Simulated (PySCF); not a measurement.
**Computed and published core binding energies of `FC(F)(Br)Br`**

Measured values to reproduce (core binding energies): C 1s of C2 297.87 eV [1]. Sources and the comparison follow the method.

Species: CBr2F2.
Atom-mapped SMILES: `[F:1][C:2]([F:3])([Br:4])[Br:5]`

Computed with delta-SCF UKS SCAN, pcX-3 on the ionised atom, pcseg-2 elsewhere, spin-free X2C in PySCF. Vertical ΔSCF values, vacuum level as zero.

```csv
atom,environment,level,this calculation (eV),reference (eV),difference (eV),source
C2,CF2 carbon,C 1s,297.92,297.87,+0.05,[1]
```

[1] measured, gas; Wang, Chong, Molecules 2025, 30, 2887 (The role of exchange energy in modeling core-electron binding energies of strongly polar bonds) Note: vertical.

Problem. How well does this level of theory reproduce the measurements here?

Solution. The one measured value differs by +0.05 eV, too little evidence for a typical error. The calculation is vertical and has no vibrational structure, and measured positions depend on the energy calibration.

Problem. What does the calculation give for the levels without a reference value here?

Solution. F1/F3 F 1s 694.34 eV.

Atoms equivalent by their bonding share one computed value, that of the first of them. No level of bromine is listed. Geometry: PBE0-D3(BJ)/def2-TZVP; no solvent, vibrations or thermal averaging.

Run time: the PySCF run behind this (5 atoms in its input) took 16 s on one thread of Arm Neoverse V1, with a peak memory of 0.8 GiB. The host was shared with other jobs, which can slow a run.
